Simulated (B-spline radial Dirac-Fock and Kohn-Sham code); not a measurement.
Level of theory: relativistic Hartree-Fock (Dirac-Fock) wave functions, averaged over the configuration; a radial B-spline solver.

Q: This computed X-ray form factor belongs to an atom or ion in its tabulated ground configuration. Which?

```
sin θ/λ (Å⁻¹)      f₀
         0.21  20.926
         0.25  20.895
         0.46  20.646
         0.55  20.497
            1  19.404
         1.49  17.697
         2.69  12.741
         3.98   8.628
         5.91   5.860
```

A: Cf⁷⁷⁺, with 21 electrons in [Ar] 3d3. f₀ tends to the number of electrons as s goes to zero, which the first rows give only roughly, and the rate of fall reflects the nuclear charge, 98.

Q: This computed X-ray form factor belongs to an atom or ion in its tabulated ground configuration. Which?

```tsv
sin θ/λ (Å⁻¹)	f₀
0.09	13.790
0.17	13.281
0.27	12.333
0.64	8.434
1.25	5.159
1.95	2.817
2.43	1.956
3.03	1.456
5.89	0.748
```

A: Cr¹⁰⁺, with 14 electrons in [Ne] 3s2 3p2. f₀ tends to the number of electrons as s goes to zero, which the first rows give only roughly, and the rate of fall reflects the nuclear charge, 24.
